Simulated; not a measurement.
C20H28B⁺. Total charge 1; triplet. Geometry PBE-D4/def2-SVP, that of the neutral doublet; atoms count from 1.

```xyz
49

B    -0.625    2.436   -2.346
C     2.506    2.345    0.133
C    -0.926   -0.105   -2.984
C    -2.349    0.823   -1.142
C    -0.142    0.597    0.154
C    -2.421   -0.283    1.101
C    -1.073   -1.366   -0.762
C    -0.467   -0.288    2.595
C     0.772    0.063   -1.050
C     3.095   -0.129    0.093
C     0.978   -1.371    0.801
C     1.692    0.785    1.972
C    -1.194   -2.445    1.517
C    -1.538    1.173   -2.396
C     2.790    1.123    0.944
C    -0.157   -0.854   -1.883
C    -1.547   -0.030   -0.134
C     0.504   -0.037    1.431
C    -1.670   -1.117    2.140
C    -0.276   -2.161    0.315
C     1.823   -0.849   -0.373
H     0.247    2.596   -3.186
H    -0.872    3.357   -1.584
H     1.928    3.179    0.560
H     3.055    2.532   -0.803
H    -0.240    0.138   -3.821
H    -1.714   -0.777   -3.392
H    -2.694    1.747   -0.630
H    -3.263    0.249   -1.415
H    -0.185    1.703    0.218
H    -2.738    0.686    1.548
H    -3.351   -0.798    0.775
H    -1.921   -1.983   -1.134
H    -0.811    0.681    3.019
H     0.086   -0.809    3.407
H     1.233    0.874   -1.651
H     3.714    0.153   -0.786
H     3.705   -0.842    0.690
H     1.560   -1.993    1.516
H     1.305    1.720    2.432
H     2.145    0.199    2.802
H    -2.069   -3.048    1.193
H    -0.652   -3.048    2.277
H    -2.238    1.630   -3.160
H     3.720    1.345    1.533
H     0.421   -1.680   -2.347
H    -2.332   -1.328    3.007
H     0.066   -3.118   -0.136
H     2.120   -1.672   -1.057
```

Single mean-field runs in def2-TZVP are fitted with def2-universal-jkfit. At PBE0-D4/def2-TZVP a singlet of charge 1 lies 1.81 eV below the triplet, each at its own geometry.

**Question.** Estimate the Mulliken populations of the heavy atoms from the PBE0/def2-TZVP orbitals of the program.

**Answer.** 
```
atom  charge (e)  spin (α − β)
  B1       -0.14          0.01
  C2       -0.40          1.07
  C3       -0.26          0.02
  C4       -0.24          0.06
  C5       -0.24          0.05
  C6       -0.29          0.05
  C7       -0.16          0.05
  C8       -0.30          0.04
  C9       -0.15          0.02
 C10       -0.31          0.03
 C11       -0.18          0.05
 C12       -0.29          0.05
 C13       -0.31          0.03
 C14        0.00          0.01
 C15        0.10         -0.06
 C16       -0.03          0.04
 C17        0.05          0.04
 C18        0.11          0.05
 C19        0.16          0.04
 C20        0.02          0.09
 C21        0.01          0.04
```
Mulliken values depend strongly on the basis.

**Question.** Where does the spin sit?

**Answer.** Summed by element: B 0.01, C 1.79, H 0.20, of 2 unpaired in all. Largest on single atoms: C2 1.07, C20 0.09, H45 0.08.

**Question.** And the Mayer bond orders between heavy atoms (over 0.3)?

**Answer.** B1–C14 1.07 (1.56 Å); C2–C15 0.96 (1.49 Å); C3–C14 0.99 (1.53 Å); C3–C16 0.97 (1.54 Å); C4–C14 0.96 (1.53 Å); C4–C17 0.97 (1.54 Å); C5–C9 1.07 (1.60 Å); C5–C17 0.98 (1.56 Å); C5–C18 0.95 (1.57 Å); C6–C17 0.98 (1.53 Å); C6–C19 0.96 (1.53 Å); C7–C16 0.95 (1.54 Å); C7–C17 1.01 (1.55 Å); C7–C20 0.96 (1.56 Å); C8–C18 0.99 (1.54 Å); C8–C19 0.96 (1.53 Å); C9–C16 0.95 (1.55 Å); C9–C21 0.94 (1.55 Å); C10–C15 1.00 (1.54 Å); C10–C21 0.92 (1.53 Å); C11–C18 0.99 (1.55 Å); C11–C20 0.96 (1.56 Å); C11–C21 0.98 (1.54 Å); C12–C15 0.98 (1.54 Å); C12–C18 0.93 (1.54 Å); C13–C19 1.02 (1.54 Å); C13–C20 0.93 (1.54 Å).
